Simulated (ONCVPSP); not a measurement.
# Ti: ONCV pseudisation with LDA (Perdew-Zunger), scalar-relativistic reference atom.

Ti, optimised norm-conserving Vanderbilt (ONCV), made with ONCVPSP 4.0.1 (LDA (Perdew-Zunger), scalar-relativistic). Core [Ne], reference 3s2 3p6 3d3 4s1. Waves: 3s+4s: rc 1.90 bohr, ncon 3, nbas 8, qcut 5.7 1/bohr, 2 projectors; 3p: rc 0.95 bohr, ncon 4, nbas 8, qcut 7.3 1/bohr, 1 projector; 3d: rc 0.95 bohr, ncon 4, nbas 7, qcut 11.6 1/bohr, local. Local part: the d channel. Core correction: Teter function, fcfact 3.5, rcfact 1.35.

All-electron outer shells of the reference configuration (LDA (Perdew-Zunger), scalar-relativistic, ld1.x):

| shell | level (eV) | outermost node (bohr) | outermost maximum (bohr) |
| --- | --- | --- | --- |
| 2p | -440.24 | – | 0.22 |
| 3s | -58.94 | 0.40 | 0.87 |
| 3p | -35.61 | 0.37 | 0.90 |
| 4s | -3.88 | 1.26 | 3.03 |
| 3d | -2.09 | – | 1.01 |

Results:

* Cutoffs needed: 66 Ha and 195 Ha (the cutoffs (Ha) at which the residual kinetic energy of the hardest occupied pseudo-wave falls to 1 and 0.1 mHa per electron)
* Ghost test: no bound ghost flagged; GHOST(+) flagged for s at 56.6 eV
* Configuration tests: 2 of 4 tests not solved or not reliable
* rms error of d²Exc/dni dnj: 3.12 mHa without and 0.69 mHa with the model core

Generation and tests took about 2.5 s on one core of a shared server CPU.
